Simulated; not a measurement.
Excited configurations of Bk36+: one electron is placed in a higher orbital outside [Kr] 4d10 4f14. The ground configuration is [Kr] 4d10 4f14 5s1. Calculated with a radial shooting solver on a logarithmic mesh with Libxc functionals: scalar-relativistic Kohn-Sham, PBE, spin-polarised, spherical densities, finite nucleus; open shells are filled with parallel spins first (spin-orbit coupling, left out, can overturn this in heavy ions); Fermi nuclear charge, rms radius 5.82 fm (estimated from 0.836 A^(1/3) + 0.57 fm). Excitation = E - E(ground); binding = E(ion) - E, where the ion is the core of charge +37; n* = 37/sqrt(2 binding) in atomic units. These energies are relativistic, and a one-electron ion of charge +37 with no core already has n* below n in this formula (scalar-relativistic equation, point nucleus: 5p 4.981, 5d 4.991, 5f 4.995, 6p 5.980, 6d 5.990, 6f 5.994, 7s 6.967, 7d 6.989). The quantum defect is therefore taken as that value minus n*, so that it holds no relativistic shift of the bare ion.

\begin{tabular}{lrrrrrr}
outer orbital & excitation (eV) & binding (eV) & n* & quantum defect & eigenvalue (eV) & <r> (bohr) \\ \hline
5p & 160.67 & 1246.0 & 3.866 & 1.115 & -1228.5 & 0.5947 \\
5d & 321.56 & 1085.2 & 4.143 & 0.848 & -1068.5 & 0.6318 \\
5f & 482.45 & 924.26 & 4.489 & 0.506 & -907.90 & 0.6600 \\
6p & 626.14 & 780.57 & 4.885 & 1.095 & -771.56 & 0.9547 \\
6d & 707.68 & 699.04 & 5.162 & 0.828 & -690.42 & 1.015 \\
6f & 789.55 & 617.16 & 5.494 & 0.500 & -608.70 & 1.070 \\
7s & 824.76 & 581.95 & 5.657 & 1.309 & -575.12 & 1.308 \\
7d & 917.01 & 489.70 & 6.167 & 0.822 & -483.75 & 1.475 \\
\end{tabular}

The Delta-SCF ionisation energy is 1406.7 eV (NIST Atomic Spectra Database: 1410 eV, theoretical). Self-interaction in the functional shifts the binding energies and quantum defects, so they are the method's values and not measured ones.

Time and hardware: 10 timed runs behind this needed 0.2 to 0.23 s of wall time each (median 0.21 s), on one thread (processor not recorded).
